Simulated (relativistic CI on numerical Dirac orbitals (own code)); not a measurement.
Calculated at this level of theory: Dirac-Coulomb-Breit CI, KLI orbitals optimised for each configuration, model QED, unscaled Slater integrals (own radial code, finite nucleus).

The strongest absorption lines from the ground level of an ion, among the configurations computed and to levels below about 337 eV (vacuum wavelength in Å, gf): 42.798 (7), 44.248 (0.11), 45.505 (0.1), 54.175 (0.71).

(1) Which ion is it?
A. Sg XXXV
B. Fl XLIII
C. Fl XLI
D. Og XLVII

Answers

(1) B. Fl XLIII has 72 electrons and the ground level 5s2.5p6.5d4 3P_0; the strongest line goes to 5s2.5p6.5d3.5f 3D°_1. The pattern of lines fixes the number of electrons, and along that sequence the line energies rise steadily with the charge (about as its square where n changes within one kind of shell, about linearly where n is kept but much faster in heavy ions where fine structure, which grows about as Z⁴, sets the gap, and irregularly where shells cross), which fixes Z. Configurations outside the model, such as inner-shell arrays, can give stronger lines. At this charge energies of transitions that change n are usually good to better than 1 %, and those within a shell (Δn = 0) to a few per cent.

LS names give the leading component of a level, which can be under half, so a name can repeat, a term be missing and a line seem to break the LS rules.

Timing: the run behind this needed 2 s on one thread of Intel Xeon Platinum 8488C (Sapphire Rapids). The host was shared with other jobs.
